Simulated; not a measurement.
All-electron atom: Zr2+ in [Ar] 3d10 4s2 4p5 4d2 4f1 (not the ground configuration).

All-electron calculation, scalar-relativistic Kohn-Sham, PBE, spin-polarised, spherical densities, point nucleus; open shells are filled with parallel spins first (spin-orbit coupling, left out, can overturn this in heavy ions). Program: a radial shooting solver on a logarithmic mesh with Libxc functionals.

Energy parts (eV):
part                       energy
total                  -97857.590
kinetic                100621.980
electron-nucleus      -234737.502
Hartree                 39338.441
exchange-correlation    -3080.509

Orbitals (lengths in bohr, moments of r in powers of bohr; <r^-3> diverges for s and p1/2; r(max) is where P^2 peaks):
| orbital | occ. | eigenvalue (eV) | r(max) | <r^2> | <r^4> | <r^-3> |
|---|---|---|---|---|---|---|
| 1s up | 1 | -17851.03 | 0.02414 | 0.001853 | 8.871e-06 | - |
| 1s down | 1 | -17850.90 | 0.02414 | 0.001853 | 8.871e-06 | - |
| 2s up | 1 | -2495.133 | 0.1370 | 0.03117 | 0.001674 | - |
| 2s down | 1 | -2494.835 | 0.1370 | 0.03116 | 0.001673 | - |
| 2p up | 3 | -2227.814 | 0.1095 | 0.02455 | 0.001202 | 2154 |
| 2p down | 3 | -2227.519 | 0.1095 | 0.02454 | 0.001201 | 2154 |
| 3s up | 1 | -429.7363 | 0.4081 | 0.2408 | 0.09036 | - |
| 3s down | 1 | -429.4546 | 0.4082 | 0.2407 | 0.09020 | - |
| 3p up | 3 | -342.6333 | 0.4022 | 0.2487 | 0.1017 | 346.6 |
| 3p down | 3 | -342.3171 | 0.4023 | 0.2485 | 0.1014 | 346.5 |
| 3d up | 5 | -199.6968 | 0.3473 | 0.2473 | 0.1211 | 45.10 |
| 3d down | 5 | -199.2896 | 0.3474 | 0.2466 | 0.1200 | 45.12 |
| 4s up | 1 | -78.5581 | 1.074 | 1.622 | 3.947 | - |
| 4s down | 1 | -75.9810 | 1.068 | 1.608 | 3.897 | - |
| 4p up | 3 | -56.0456 | 1.169 | 2.023 | 6.358 | 47.48 |
| 4p down | 2 | -53.3018 | 1.162 | 2.015 | 6.361 | 48.35 |
| 4d up | 2 | -24.6094 | 1.476 | 3.799 | 25.12 | 3.635 |
| 4d down | 0 | -21.8931 | 1.475 | 3.908 | 26.61 | 3.579 |
| 4f up | 1 | -6.5996 | 4.553 | 28.97 | 1356 | 0.03063 |

The highest occupied level is 4f up at -6.600 eV. The configuration is held as typed, so some empty levels lie below it. Spin moment in Bohr magnetons: 4.

The calculation behind this needed 0.28 s on one thread (processor not recorded).
